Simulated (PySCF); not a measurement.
## MP2, SCS-MP2 and SOS-MP2 from spin components

System: C2F5, charge +1, singlet, geometry from GFN2-xTB (a state made from the parent by changing its charge). Level: MP2/cc-pVDZ in PySCF. Sums are taken with unrounded values, so a last digit can differ.

Here is a job for PySCF.
```python
from pyscf import gto, scf, mp

mol = gto.M(
    atom='''
F     1.33876557   -1.30567847   -0.13426292
C     0.89470768   -0.14295715   -0.05303785
F     1.69231790    0.72838281    0.34732500
C    -0.67709133    0.14362895   -0.10956020
F    -0.94545077   -0.11469569    1.17852704
F    -0.93554188    1.38027540   -0.39666430
F    -1.29516840   -0.68873192   -0.88652611
''',
    basis='cc-pvdz',
    charge=1,
    verbose=4,
)

mf = scf.RHF(mol)
mf.kernel()

pt = mp.MP2(mf)
pt.kernel()
print('E(MP2) = %.10f' % pt.e_tot)
```

It gave an SCF energy of -572.564236 Eh, a same-spin correlation energy of -0.331872 Eh and an opposite-spin one of -0.857810 Eh.

**Question.** Work out the MP2, SCS-MP2 (6/5 and 1/3) and SOS-MP2 (1.3 and 0) correlation and total energies.

**Answer.** MP2: -0.857810 + (-0.331872) = -1.189683 Eh, total -573.753919 Eh, as the program printed. SCS-MP2: 1.2 × (-0.857810) + (-0.331872)/3 = -1.139997 Eh, total -573.704233 Eh. SOS-MP2: 1.3 × (-0.857810) = -1.115153 Eh, total -573.679389 Eh. Opposite spins carry 72 % of the MP2 correlation; same-spin pairs are already kept apart by exchange.
